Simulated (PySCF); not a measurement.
Isomers of C6H10ClNSi.

All values: PBE0/pcSseg-1 (PySCF) at GFN2-xTB geometries, gas phase, one conformer each.

Question: Rank by dipole moment, highest first.
A. `[CH2:1]=[N:2][C@:3]1([CH3:4])[CH:5]=[C:6]([Cl:7])[CH2:8][SiH2:9]1` with C1–N2–C3–C4 142°, N2–C3–C5–C6 -108°, C5–C6–C8–Si9 -5°, C6–C8–Si9–C3 8°, N2–C3–Si9–C8 113°
B. `[CH2:1]=[CH:2][SiH2:3][C@H:4]([CH2:5][Cl:6])[CH2:7][C:8]#[N:9]` with C1–C2–Si3–C4 -129°, C2–Si3–C4–C5 -43°, Si3–C4–C5–Cl6 -51°, Si3–C4–C7–C8 -172°
C. `[CH2:1]=[N:2][C@@H:3]1[CH:4]=[CH:5][CH2:6][CH2:7][Si@@H:8]1[Cl:9]` with C1–N2–C3–C4 -139°, N2–C3–C4–C5 -172°, C4–C5–C6–C7 58°, C5–C6–C7–Si8 -53°, C6–C7–Si8–Cl9 126°
D. `[CH3:1][SiH2:2][CH2:3]/[C:4]([Cl:5])=[CH:6]/[CH2:7][C:8]#[N:9]` with C1–Si2–C3–C4 -176°, Si2–C3–C4–Cl5 -71°, C4–C6–C7–C8 -106°

Answer: D (4.75 D), B (3.85 D), C (2.72 D), A (0.85 D).

Question: Rank by the highest Hirshfeld charge on any atom, highest value first.
A. `[CH2:1]=[CH:2][SiH2:3][C@H:4]([CH2:5][Cl:6])[CH2:7][C:8]#[N:9]` with C1–C2–Si3–C4 -129°, C2–Si3–C4–C5 -43°, Si3–C4–C5–Cl6 -51°, Si3–C4–C7–C8 -172°
B. `[CH3:1][SiH2:2][CH2:3]/[C:4]([Cl:5])=[CH:6]/[CH2:7][C:8]#[N:9]` with C1–Si2–C3–C4 -176°, Si2–C3–C4–Cl5 -71°, C4–C6–C7–C8 -106°
C. `[CH2:1]=[N:2][C@:3]1([CH3:4])[CH:5]=[C:6]([Cl:7])[CH2:8][SiH2:9]1` with C1–N2–C3–C4 142°, N2–C3–C5–C6 -108°, C5–C6–C8–Si9 -5°, C6–C8–Si9–C3 8°, N2–C3–Si9–C8 113°

Answer: C (+0.358 e), B (+0.345 e), A (+0.321 e).

All values together:

| SMILES | μ (D) | HOMO (eV) | LUMO (eV) | lowest IAO charge (e) | highest IAO charge (e) | lowest Hirshfeld charge (e) | highest Hirshfeld charge (e) |
| --- | --- | --- | --- | --- | --- | --- | --- |
| C=C[SiH2][C@H](CCl)CC#N | 3.85 | -8.28 | -0.76 | -0.422 (C) | +0.740 (Si) | -0.230 (N) | +0.321 (Si) |
| C=N[C@@H]1C=CCC[Si@@H]1Cl | 2.72 | -6.92 | -0.38 | -0.550 (C) | +0.939 (Si) | -0.160 (C) | +0.363 (Si) |
| C[SiH2]C/C(Cl)=C/CC#N | 4.75 | -7.42 | -0.47 | -0.718 (C) | +0.779 (Si) | -0.233 (N) | +0.345 (Si) |
| C=N[C@]1(C)C=C(Cl)C[SiH2]1 | 0.85 | -7.09 | -0.34 | -0.552 (C) | +0.767 (Si) | -0.168 (C) | +0.358 (Si) |

Conformers: `[CH2:1]=[CH:2][SiH2:3][C@H:4]([CH2:5][Cl:6])[CH2:7][C:8]#[N:9]` with C1–C2–Si3–C4 -129°, C2–Si3–C4–C5 -43°, Si3–C4–C5–Cl6 -51°, Si3–C4–C7–C8 -172°; `[CH2:1]=[N:2][C@@H:3]1[CH:4]=[CH:5][CH2:6][CH2:7][Si@@H:8]1[Cl:9]` with C1–N2–C3–C4 -139°, N2–C3–C4–C5 -172°, C4–C5–C6–C7 58°, C5–C6–C7–Si8 -53°, C6–C7–Si8–Cl9 126°; `[CH3:1][SiH2:2][CH2:3]/[C:4]([Cl:5])=[CH:6]/[CH2:7][C:8]#[N:9]` with C1–Si2–C3–C4 -176°, Si2–C3–C4–Cl5 -71°, C4–C6–C7–C8 -106°; `[CH2:1]=[N:2][C@:3]1([CH3:4])[CH:5]=[C:6]([Cl:7])[CH2:8][SiH2:9]1` with C1–N2–C3–C4 142°, N2–C3–C5–C6 -108°, C5–C6–C8–Si9 -5°, C6–C8–Si9–C3 8°, N2–C3–Si9–C8 113°.

Run times: 4 timed runs behind this (PBE0/pcSseg-1 NMR shielding; inputs of 19 atoms) needed 24 s to 2.3 min of wall time each, on one thread of various AMD EPYC, Arm Neoverse and Intel Xeon processors. The hosts were shared, so the times are rough.
